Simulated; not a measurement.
Which is lower?

The two ends of one reaction step of CH6BBrO, singlet (PBE0-D4/def2-TZVP).

A:

| atom | x (Å) | y (Å) | z (Å) |
| --- | --- | --- | --- |
| B1 | -0.9946 | 0.1309 | -0.8644 |
| Br2 | 0.2428 | -0.5270 | -2.3280 |
| H3 | -1.6031 | 1.0942 | -1.2288 |
| H4 | -1.5931 | -0.7695 | -0.3511 |
| H5 | 0.5931 | 1.2979 | -0.1489 |
| O6 | -0.0201 | 0.6832 | 0.2779 |
| C7 | 0.7249 | -0.3031 | 1.0250 |
| H8 | 1.3470 | 0.2181 | 1.7506 |
| H9 | -0.0171 | -0.9172 | 1.5272 |
| H10 | 1.3200 | -0.9075 | 0.3406 |

B:

B1  (-1.498, 0.120, -0.134)
Br2  (1.870, 1.024, -2.556)
H3  (-2.012, 0.563, -1.116)
H4  (-2.111, -0.263, 0.824)
H5  (0.911, 0.630, -1.556)
O6  (-0.154, 0.060, -0.133)
C7  (0.598, -0.440, 0.964)
H8  (1.262, 0.349, 1.319)
H9  (-0.065, -0.760, 1.770)
H10  (1.198, -1.283, 0.618)
(Å)

Program: an electronic-structure code. Basis: def2-TZVPP. Cores are frozen in the correlated methods. Filled d shells of the heavier atoms are correlated. The def2 sets are not built for correlating such inner shells, so the correlated values are less sure here. B3LYP uses VWN-RPA correlation.

Problem. Which structure is lower at CCSD(T), and by how much? (An estimate is asked for; the value comes from the calculation.)

Solution. The calculation gives: A, by 0.63 kcal/mol (electronic energy, against the other); a gap this small isn't resolved in one triple-zeta basis. By their contacts, A is CH₆BBrO ([CH3][OH][BH2][Br]) and B is a complex of CH₅BO ([BH2][O][CH3]) + HBr.

Problem. Do the other methods give the same order? (Judge from chemistry; the calculation decides.)

Solution. Computed: Not all: BLYP-D4, B97M-V, B3LYP-D4, BHLYP-D4, CAM-B3LYP-D4, B2PLYP, RPA on PBE, HF give the other order.

```csv
method,E(B) − E(A) (kcal/mol)
SPW92,5.20
PBE-D4,0.55
BLYP-D4,-4.27
r2SCAN-D4,1.18
B97M-V,-0.86
PBE0-D4,2.09
B3LYP-D4,-2.64
r2SCAN0-D4,2.37
BHLYP-D4,-1.32
CAM-B3LYP-D4,-2.05
wB97X-V,0.74
wB97M-V,1.04
B2PLYP,-2.03
PBE-QIDH,2.91
RPA on PBE,-0.60
HF,-5.29
MP2,2.06
CCSD,0.00
CCSD(T),0.63
```

The T1 diagnostic stays at or below 0.011.

Labels in which every atom is bracketed show which atoms are joined, not bond orders.

For scale, one of the runs: CCSD(T)/def2-TZVPP, 225 basis functions (an equivalent command: `dft run in.yaml --threads 4`). The run took 110 s on 4 CPU threads (shared host), with 3.9 GiB of host memory at its peak.
